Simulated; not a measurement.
Results of a calculation; reference values are marked as such.
Ds I, 110 electrons, occupied as [Hg] 5f14 6p5 6d9 7s1 7p1 (a chosen configuration; the ground configuration is not known). Level of theory: Dirac Kohn-Sham, exchange-only PBE, spin-unpolarised, spherical densities, point nucleus; open shells are shared between the two j in proportion to 2j + 1 (a radial shooting solver on a logarithmic mesh with Libxc functionals).

Spin-orbit splittings of the eigenvalues, e(l+1/2) - e(l-1/2), with zeta = 2 splitting/(2l+1) and mean radii in bohr:

| shell | occ. | splitting (eV) | zeta (eV) | <r> j=l-1/2 | <r> j=l+1/2 |
|---|---|---|---|---|---|
| 2p | 6 | 9834 | 6556 | 0.03247 | 0.04557 |
| 3p | 6 | 2369 | 1579 | 0.1020 | 0.1253 |
| 3d | 10 | 411.6 | 164.7 | 0.1069 | 0.1133 |
| 4p | 6 | 669.7 | 446.5 | 0.2322 | 0.2751 |
| 4d | 10 | 109.6 | 43.83 | 0.2667 | 0.2782 |
| 4f | 14 | 31.98 | 9.137 | 0.2577 | 0.2631 |
| 5p | 6 | 188.6 | 125.7 | 0.4787 | 0.5641 |
| 5d | 10 | 26.82 | 10.73 | 0.5996 | 0.6256 |
| 5f | 14 | 5.380 | 1.537 | 0.7427 | 0.7610 |
| 6p | 5 | 37.40 | 24.94 | 1.046 | 1.286 |
| 6d | 9 | 2.709 | 1.084 | 1.750 | 1.903 |
| 7p | 1 | 2.082 | 1.388 | 3.404 | 5.194 |

The calculation behind this took 0.24 s on one thread (processor not recorded).
